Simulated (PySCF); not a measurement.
Order these species by their calculated properties.

All species are isolated and taken at one optimised geometry, non-relativistic unless stated; the electronic structure was computed with PySCF and density fitting.

The conformers computed, where there is a choice (atom-mapped SMILES and torsion angles):
- `[CH3:1][CH2:2][NH:3][CH:4]1[CH2:5][CH2:6][CH2:7]1`: C1–C2–N3–C4 179°, C2–N3–C4–C5 -179°
- `[Cl:1][CH2:2][CH2:3][C:4]([Cl:5])([Cl:6])[Cl:7]`: Cl1–C2–C3–C4 180°, C2–C3–C4–Cl5 -60°
- `[CH3:1][C@@H:2]([C:3]#[N:4])[O:5][C@@H:6]([F:7])[CH2:8][F:9]`: C1–C2–O5–C6 163°, C2–O5–C6–F7 73°, O5–C6–C8–F9 86°
- `[H]/[N:5]=[CH:4]/[C:2]([CH3:1])([CH3:3])[SiH2:6][OH:7]`: C1–C2–C4–N5 -174°, C1–C2–Si6–O7 -169°, H–O7–Si6–C2 15°
- `[CH3:1][CH2:2][CH2:3]/[CH:4]=[N:5]/[SiH2:6][OH:7]`: C1–C2–C3–C4 -66°, C2–C3–C4–N5 134°, C4–N5–Si6–O7 136°, H–O7–Si6–N5 39°
- `[CH2:1]=[CH:2][CH2:3][N:4]([CH3:5])[SiH2:6][OH:7]`: C1–C2–C3–N4 -129°, C2–C3–N4–C5 68°, C3–N4–Si6–O7 166°, H–O7–Si6–N4 -54°
- `[CH2:1]=[N:2][Si@H:3]([CH3:4])[O:5][CH2:6][CH3:7]`: C1–N2–Si3–C4 -7°, N2–Si3–O5–C6 -57°, Si3–O5–C6–C7 73°
- `[CH:1]#[C:2][P:3]([CH3:4])[CH:5]=[CH2:6]`: C2–P3–C5–C6 22°
- `[CH3:1][S:2][SiH2:3]/[CH:4]=[CH:5]/[SiH3:6]`: C1–S2–Si3–C4 -56°, S2–Si3–C4–C5 101°
- `[CH3:1][CH2:2][S:3][C@H:4]([CH3:5])[CH2:6][CH3:7]`: C1–C2–S3–C4 -79°, C2–S3–C4–C5 -94°, S3–C4–C6–C7 -67°

Question: Rank by HOMO energy, lowest first (PBE0/def2-SVPD at GFN2-xTB geometries).
A. `[H]/N=C/C(C)(C)[SiH2]O`
B. `Cc1ccsc1`
C. `CCNC1CCC1`
D. `[pH]1c(ccc1)C`
E. `ClCCC(Cl)(Cl)Cl`
F. `C[C@@H](C#N)O[C@@H](F)CF`

Answer: F (-9.59 eV), E (-8.78 eV), A (-7.48 eV), B (-6.75 eV), D (-6.50 eV), C (-6.36 eV).

Question: Rank by smallest rotational constant, highest first (GFN2-xTB).
A. `C=CCN(C)[SiH2]O`
B. `CP(C=C)C#C`
C. `C=N[Si@H](C)OCC`
D. `CCNC1CCC1`
E. `ClCCC(Cl)(Cl)Cl`
F. `Cc1ccsc1`
G. `Cc1ccc[pH]1`
H. `C(/CCC)=N\[SiH2]O`

Answer: G (1.914 GHz), F (1.853 GHz), B (1.784 GHz), D (1.197 GHz), C (1.142 GHz), A (0.957 GHz), H (0.771 GHz), E (0.633 GHz).

Question: Rank by HOMO–LUMO gap, highest first (PBE0/def2-SVPD at GFN2-xTB geometries).
A. `C(Cl)CC(Cl)(Cl)Cl`
B. `Cc1ccc[pH]1`
C. `Cc1ccsc1`
D. `C[C@@H](C#N)O[C@@H](F)CF`
E. `CCNC1CCC1`
F. `CS[SiH2]/C=C/[SiH3]`

Answer: D (9.60 eV), A (7.68 eV), E (7.20 eV), C (6.47 eV), F (5.59 eV), B (5.45 eV).

Question: Rank by lowest singlet excitation, lowest first (TDDFT PBE0/def2-SVPD at GFN2-xTB geometries).
A. `C(N([SiH2]O)C)C=C`
B. `CCNC1CCC1`
C. `c1(ccsc1)C`
D. `CCO[Si@@H](C)N=C`
E. `CCS[C@H](C)CC`
F. `CC1=CC=CP1`

Answer: D (3.93 eV), F (4.61 eV), E (5.29 eV), A (5.39 eV), C (5.73 eV), B (5.98 eV).

Question: Give the two extremes of that set as wavelengths.

Answer: `C=N[Si@H](C)OCC`: 315 nm; `CCNC1CCC1`: 207 nm.

Question: Rank by dipole moment, highest first (PBE0/def2-SVPD at GFN2-xTB geometries).
A. `ClC(Cl)(Cl)CCCl`
B. `[H]/N=C/C(C)(C)[SiH2]O`
C. `CC1=CC=CP1`
D. `C=N[Si@H](C)OCC`
E. `C=CCN([SiH2]O)C`
F. `CCC/C=N/[SiH2]O`
G. `C[C@@H](C#N)O[C@H](CF)F`

Answer: G (3.29 D), B (3.08 D), F (2.52 D), E (1.57 D), D (1.11 D), C (0.94 D), A (0.19 D).

Question: By how much do the two ends of that ranking differ?

Answer: By 3.10 D, between `C[C@@H](C#N)O[C@@H](F)CF` and `ClCCC(Cl)(Cl)Cl`.

Question: Rank by lowest triplet excitation (Tamm–Dancoff), lowest first (TDA PBE0/def2-SVPD at GFN2-xTB geometries).
A. `c1scc(c1)C`
B. `CS[SiH2]/C=C/[SiH3]`
C. `C(#N)[C@H](C)O[C@@H](F)CF`
D. `CCS[C@H](C)CC`
E. `C=CCN(C)[SiH2]O`
F. `CCC/C=N/[SiH2]O`
G. `C=N[Si@H](C)OCC`

Answer: G (3.30 eV), F (3.68 eV), A (3.85 eV), B (4.03 eV), E (4.46 eV), D (4.85 eV), C (6.30 eV).

Question: By how much do the two ends of that ranking differ?

Answer: By 3.00 eV, between `C[C@@H](C#N)O[C@@H](F)CF` and `C=N[Si@H](C)OCC`.

Run times: 12 timed runs behind this (TDDFT PBE0/def2-SVPD; inputs of 11 to 21 atoms) took 18 s to 3.2 min of wall time each (median 65 s), on one thread of various Arm Neoverse and Intel Xeon processors (where recorded). Some hosts were shared with other jobs, which can slow a run.
